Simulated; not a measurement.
Sg I, configuration [Rn] 5f14 6d4 7s2. All-electron calculation, scalar-relativistic Kohn-Sham, PBEsol, spin-polarised, spherical densities, finite nucleus; open shells are filled with parallel spins first (spin-orbit coupling, left out, can overturn this in heavy ions); Fermi nuclear charge, rms radius 5.97 fm (estimated from 0.836 A^(1/3) + 0.57 fm). Program: a radial shooting solver on a logarithmic mesh with Libxc functionals.

Local quantities along the radius. ELF = 1/(1 + alpha^2) is the electron localisation function; alpha = (tau - tau_W)/tau_unif compares the Pauli kinetic energy density with that of the uniform gas (summed over spins); 4 pi r^2 rho is in e/bohr; s = |grad rho|/(2 (3 pi^2)^(1/3) rho^(4/3)) is the reduced gradient; r v_xc is r times the local exchange-correlation potential of spin up (hartree bohr). tau is taken from the large components.

r (bohr)     ELF    alpha  4 pi r^2 rho       s   r v_xc
0.0008901  1.000  0.01730         42.83   1.007  -0.1711
0.001045   1.000  0.01937         50.90  0.9397  -0.1859
0.001226   1.000  0.02194         60.10  0.8820  -0.2025
0.001438   0.999  0.02517         70.43  0.8335  -0.2211
0.001675   0.999  0.02906         81.24  0.7953  -0.2404
0.001965   0.999  0.03437         93.51  0.7631  -0.2625
0.002306   0.998  0.04142         106.4  0.7389  -0.2861
0.002706   0.997  0.05100         119.5  0.7224  -0.3111
0.003176   0.996  0.06436         132.2  0.7135  -0.3370
0.003697   0.993  0.08235         143.2  0.7119  -0.3620
0.004339   0.988   0.1100         152.7  0.7174  -0.3882
0.005091   0.978   0.1517         159.3  0.7295  -0.4133
0.005975   0.955   0.2164         162.2  0.7468  -0.4364
0.006956   0.911   0.3121         161.1  0.7648  -0.4558
0.008162   0.820   0.4685         156.5  0.7781  -0.4729
0.009579   0.670   0.7022         149.4  0.7726  -0.4869
0.01124    0.496    1.008         142.3  0.7288  -0.4993
0.01319    0.372    1.299         138.3  0.6319  -0.5141
0.01536    0.335    1.410         140.5  0.5018  -0.5387
0.01802    0.382    1.271         151.1  0.3718  -0.5853
0.02115    0.504   0.9911         169.7  0.2966  -0.6524
0.02482    0.643   0.7453         192.0  0.2869  -0.7274
0.02912    0.732   0.6052         210.8  0.3244  -0.7965
0.0339     0.750   0.5773         218.1  0.3831  -0.8473
0.03979    0.689   0.6714         210.9  0.4474  -0.8786
0.04669    0.540   0.9238         192.7  0.4782  -0.8882
0.05479    0.385    1.264         176.0  0.4228  -0.8930
0.0643     0.357    1.342         174.0  0.2884  -0.9339
0.07485    0.470    1.061         189.0  0.2006   -1.031
0.08784    0.632   0.7622         209.7  0.2169   -1.146
0.1031     0.698   0.6581         214.0  0.3038   -1.223
0.121      0.618   0.7855         192.0  0.4009   -1.234
0.142      0.418    1.179         159.0  0.4161   -1.198
0.1653     0.331    1.422         142.9  0.2810   -1.201
0.1939     0.468    1.065         151.5  0.1611   -1.329
0.2276     0.659   0.7190         164.5  0.2082   -1.465
0.2671     0.704   0.6478         152.6  0.3424   -1.514
0.3134     0.579   0.8534         114.9  0.4896   -1.439
0.3649     0.352    1.357         79.65  0.5166   -1.308
0.4282     0.311    1.487         63.32  0.3167   -1.279
0.5025     0.521   0.9585         63.32  0.2135   -1.399
0.5897     0.643   0.7459         62.26  0.2866   -1.483
0.692      0.603   0.8115         52.90  0.3914   -1.481
0.8056     0.514   0.9716         40.65  0.4610   -1.423
0.9453     0.463    1.077         29.61  0.4943   -1.357
1.109      0.479    1.043         21.47  0.5295   -1.312
1.302      0.505   0.9910         15.14  0.6053   -1.268
1.516      0.483    1.035         10.31  0.7040   -1.213
1.779      0.418    1.180         6.624  0.7905   -1.144
2.087      0.373    1.298         4.305  0.8245   -1.082
2.449      0.389    1.253         2.915  0.8499   -1.029
2.874      0.442    1.125         1.982  0.9561  -0.9718
3.346      0.458    1.089         1.293   1.185  -0.8965
3.927      0.393    1.243        0.7287   1.607  -0.7777
4.608      0.254    1.713        0.3482   2.303  -0.6173
5.407      0.112    2.820        0.1387   3.451  -0.4820
6.346      0.032    5.497       0.04545   5.476  -0.4032
7.387      0.007    12.22       0.01282   9.118  -0.3256
8.669      0.001    34.16      0.002627   16.95  -0.2223
10.17      0.000    117.2     0.0004019   34.56  -0.1302

On this mesh the ELF has minima near r = 0.015, 0.064, 0.17, 0.43, 2.1 bohr, which separate the shells, and maxima near 0.034 (0.75), 0.10 (0.70), 0.27 (0.70), 0.59 (0.64), 1.3 (0.50), 3.3 (0.46).

Self-consistent cycle (total energy in hartree, residual of the potential): 1: -40443.06657, 2e+01; 2: -40448.15283, 9e+00; 3: -40446.31988, 2e+00; 4: -40445.36550, 2e-01; 5: -40445.37045, 3e-02; 6: -40445.37215, 7e-03; 7: -40445.37259, 2e-02; 8: -40445.37295, 2e-03; 9: -40445.37296, 4e-04; 10: -40445.37296, 2e-05; 11: -40445.37296, 1e-05; 12: -40445.37296, 2e-07; 13: -40445.37296, 4e-08; 14: -40445.37296, 6e-09.

The run behind this took 0.5 s of wall time on one thread (processor not recorded).
